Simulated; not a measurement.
**Abstraction of Br: CH2Br2 + C2H5Mg → CH2Br + C2H5BrMg**

Species: CH2Br2 (dibromomethane) `BrCBr`, singlet; C2H5Mg `C[CH2][Mg]`, doublet; CH2Br `[CH2]Br`, doublet; C2H5BrMg `C[CH2][Mg][Br]`, singlet. A radical takes Br: the energy is the difference in strength between the C–Br bond broken and the Mg–Br bond made.

Shapes, held fixed at every level: PBE0-D4/def2-TZVP. Programs: an electronic-structure code. The zero-point and thermal change to 298 K, harmonic and unscaled (PBE0-D4/def2-TZVP), is -6.9 kJ/mol.

```json
{"level": "HF/def2-SVP", "kind": "Hartree–Fock", "ΔH(298 K) (kJ/mol)": "-193.4", "less CCSD(T)/def2-TZVPP": "-52.6", "core time (sum over the molecules)": "–"}
{"level": "SPW92/def2-TZVPP", "kind": "LDA", "ΔH(298 K) (kJ/mol)": "-104.5", "less CCSD(T)/def2-TZVPP": "+36.3", "core time (sum over the molecules)": "11 s"}
{"level": "BHLYP-D4/def2-TZVPP", "kind": "global hybrid", "ΔH(298 K) (kJ/mol)": "-154.0", "less CCSD(T)/def2-TZVPP": "-13.2", "core time (sum over the molecules)": "26 s"}
{"level": "wB97M-V/def2-TZVPP", "kind": "range-separated hybrid", "ΔH(298 K) (kJ/mol)": "-148.1", "less CCSD(T)/def2-TZVPP": "-7.3", "core time (sum over the molecules)": "83 s"}
{"level": "B2PLYP/def2-TZVPP", "kind": "double hybrid", "ΔH(298 K) (kJ/mol)": "-146.5", "less CCSD(T)/def2-TZVPP": "-5.7", "core time (sum over the molecules)": "40 s"}
{"level": "CCSD(T)/def2-SVP", "kind": "coupled cluster or CI", "ΔH(298 K) (kJ/mol)": "-158.8", "less CCSD(T)/def2-TZVPP": "-18.0", "core time (sum over the molecules)": "40 s"}
{"level": "CCSD/def2-TZVPP", "kind": "coupled cluster or CI", "ΔH(298 K) (kJ/mol)": "-148.7", "less CCSD(T)/def2-TZVPP": "-7.9", "core time (sum over the molecules)": "–"}
{"level": "CCSD(T)/def2-TZVPP", "kind": "coupled cluster or CI", "ΔH(298 K) (kJ/mol)": "-140.8", "less CCSD(T)/def2-TZVPP": "0.0", "core time (sum over the molecules)": "8 min"}
```

The highest level, CCSD(T)/def2-TZVPP, gives ΔH(298 K) = -140.8 kJ/mol; the levels span -193.4 to -104.5. The column of differences is taken from that level and isn't an error. No measured value is set beside it here. Open shells run unrestricted unless RO is named. Relativity is left out for Br unless named. Correlated rows may include outer-core shells of Br, Mg, which these sets cover unevenly. Core time is wall time times threads, on shared x86 and Arm servers, and rough.

Cost: 28 timed runs behind this (inputs of 4 to 9 atoms) took 0.65 s to 1.7 min of wall time each (median 4.4 s), on 2 to 4 threads of Arm Neoverse V1 or Intel Xeon Platinum 8175M (where recorded). For example: BHLYP-D4/def2-TZVPP single point (4 runs), 1.6 to 3.2 s each; CCSD(T)/def2-SVP single point (4 runs), 1.6 to 5.5 s each; wB97M-V/def2-TZVPP single point (4 runs), 6 to 8.5 s each; CCSD(T)/def2-TZVPP single point (4 runs), 11 to 82 s each; PBE0-D4/def2-TZVP vibrational analysis (4 runs), 26 s to 1.7 min each. Launch command of the longest: `dft run in.yaml --threads 4 --pin off --events-out ev --progress --plain --max-ram 10444MiB`. The times give a sense of scale, and aren't a controlled comparison. Some hosts were shared, and the program was a development build.
